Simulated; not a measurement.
Coulomb parameter of the 5f shell of the californium ion Cf3+ in the model configuration [Rn] 5f7 7p2, as a second difference U = [E(n + 1) + E(n - 1) - 2 E(n)] / (1)^2 with all orbitals relaxed. "Bare": the charge of the atom changes with n. "Screened": the 7p shell takes up the change at fixed total charge, which measures U(5f,5f) + U(7p,7p) - 2 U(5f,7p). Calculated with a radial shooting solver on a logarithmic mesh with Libxc functionals: scalar-relativistic Kohn-Sham, PBE, spin-unpolarised, spherical densities, finite nucleus; Fermi nuclear charge, rms radius 5.84 fm (estimated from 0.836 A^(1/3) + 0.57 fm).

case         configuration  E - E(n) (eV)
start         [Rn] 5f7 7p2          0.000
bare +1       [Rn] 5f8 7p2        -41.339
bare -1       [Rn] 5f6 7p2         57.696
screened +1   [Rn] 5f8 7p1        -24.769
screened -1   [Rn] 5f6 7p3         31.347

U(bare) = 16.357 eV, U(screened by 7p) = 6.577 eV, against the Slater integral F0(5f,5f) = 23.493 eV with frozen orbitals.

Run times: 5 timed runs behind this took 0.19 to 0.22 s of wall time each (median 0.21 s), on one thread (processor not recorded).
